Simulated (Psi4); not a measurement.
Input for Psi4:
```
memory 2 GB

molecule {
0 1
Cl    2.16430428    0.65063115   -0.02488394
C     0.96868077   -0.56892736   -0.03455329
C    -0.33236363   -0.29237070   -0.00141803
Cl   -0.96728152    1.29724732    0.05435331
Cl   -1.50022928   -1.55086072   -0.01269355
H     1.33660808   -1.58151327   -0.06936094
}

set {
  basis 6-31g
  freeze_core true
}

energy('ccsd(t)')
print_variables()
```

Q: What nuclear repulsion energy does CCSD(T)/6-31G run with Psi4 give?

A: 319.6643 Eh

Q: What number of basis functions does CCSD(T)/6-31G give?

A: 59

Q: Estimate the total energy that CCSD(T)/6-31G returns for this input.

A: -1454.9541 Eh

Q: Estimate the MP2 correlation energy that CCSD(T)/6-31G returns for this input.

A: -0.3081 Eh

Q: Give the coupled-cluster correlation energy (without the perturbative part) at the level CCSD(T)/6-31G.

A: -0.3382 Eh
